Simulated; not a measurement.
A set of 12 reactions (hydrogenolysis), with CCSD(T)/CBS values in kJ/mol:

```csv
reaction,ΔE
`CBB(C)[SiH3]` + H₂ → `BC` + `CB[SiH3]`,-16.4
`OC[BH][AlH2]` + H₂ → `BCO` + `[AlH3]`,-48.2
`[F][Sn]([F])([F])[F]` + H₂ → `[F][SnH]([F])[F]` + H–F,2.0
`N[Si]([SiH3])(Cl)O[SiH3]` + H₂ → `N[SiH](Cl)O[SiH3]` + SiH₄,-27.0
`C=CN[SiH2]C` + H₂ → `C=CN[SiH3]` + CH₄,-20.6
`C[SiH2]C1=C[SiH2]1` + H₂ → `[SiH3]C1=C[SiH2]1` + CH₄,-23.4
`N[CH2][Ga]([NH2])[OH]` + H₂ → `[CH3][Ga]([NH2])[OH]` + NH₃,-126.9
`C[C@H]1C[C@@H]1Br` + H₂ → `CC1CC1` + HBr,-69.9
`[OH][Sn]([F])([F])[F]` + H₂ → `[OH][SnH]([F])[F]` + H–F,9.5
`[NH2][SnH]([OH])[F]` + H₂ → `[OH][SnH2][F]` + NH₃,-7.5
`CSC(C)(C)C` + H₂ → `CSC(C)C` + CH₄,-56.2
`C#CC(C)OC` + H₂ → `C#CCOC` + CH₄,-46.3
```

Computed with an electronic-structure code on PBE0-D4/def2-TZVP structures; ΔE is electronic, products minus reactants. CBS: MP2 limit from def2 TZ/QZ plus the TZ coupled-cluster correction, frozen cores. This one scheme is used for every species. DFT in def2-TZVPP. def2 core potentials past Kr. For Br, Ga, Sn outer-core shells are correlated without core-valence functions, which leaves a few kJ/mol of doubt a bond. Scalar relativity is left out up to krypton. Each species was taken in one conformer, which may not be the lowest. Close contacts that the SMILES don't draw, and that count in the energies: O···B 1.68 Å in `BCO`.

Task: Give the mean, mean absolute and largest difference (level minus CCSD(T)/CBS, kJ/mol) for: PBE-D4, ωB97X-V, ωB97M-V, B2PLYP, PBE, r2SCAN, HF/def2-TZVPP, MP2/def2-TZVPP, CCSD(T)/def2-TZVPP, HF/def2-QZVPP, MP2/def2-QZVPP, SCS-MP2/def2-QZVPP, HF/CBS(def2), MP2/CBS(def2). (Estimate.)

Result: The calculation gave: 
```csv
level,mean,mean absolute,largest
PBE-D4,4.6,6.3,20.3
ωB97X-V,-1.6,3.0,-5.9
ωB97M-V,-2.4,2.7,-7.1
B2PLYP,-5.7,6.0,-12.4
PBE,-0.8,5.8,-12.9
r2SCAN,1.2,4.1,10.3
HF/def2-TZVPP,-21.4,21.5,-40.4
MP2/def2-TZVPP,0.4,3.7,-11.7
CCSD(T)/def2-TZVPP,-2.7,2.9,-5.9
HF/def2-QZVPP,-20.7,20.9,-40.5
MP2/def2-QZVPP,2.3,3.9,-8.1
SCS-MP2/def2-QZVPP,-1.7,3.6,-8.8
HF/CBS(def2),-20.6,20.8,-40.5
MP2/CBS(def2),3.2,4.3,7.5
```

The largest T1 diagnostic in the set is 0.015, for `[F][Sn]([F])([F])[F]` (customary mark 0.02).

CCSD(T)/CBS is a level of theory with its own doubt, and the functionals carry their triple-zeta basis error, so these figures describe this set and don't rank the functionals.

Wall-clock times of runs on species here (2 to 18 atoms): PBE-D4/def2-TZVPP single point (32 runs), 0.1 to 5.5 s each on 2 to 4 threads, plus one NVIDIA H100 GPU for 4 of the runs; wB97X-V/def2-TZVPP single point (32 runs), 0.15 to 14 s each on 2 to 4 threads, plus one NVIDIA H100 GPU for 4 of the runs; MP2/def2-QZVPP single point (23 runs), 4.5 to 56 s each on 2 to 4 threads, plus one NVIDIA H100 GPU for 4 of the runs; PBE0-D4/def2-TZVP vibrational analysis (25 runs), 0.15 s to 4.4 min each on 2 to 4 threads, plus one NVIDIA H100 GPU for 2 of the runs. They ran on various AMD EPYC, Arm Neoverse and Intel Xeon processors (where recorded). Some hosts and some GPUs were shared, so the times are rough. The program was a development build.
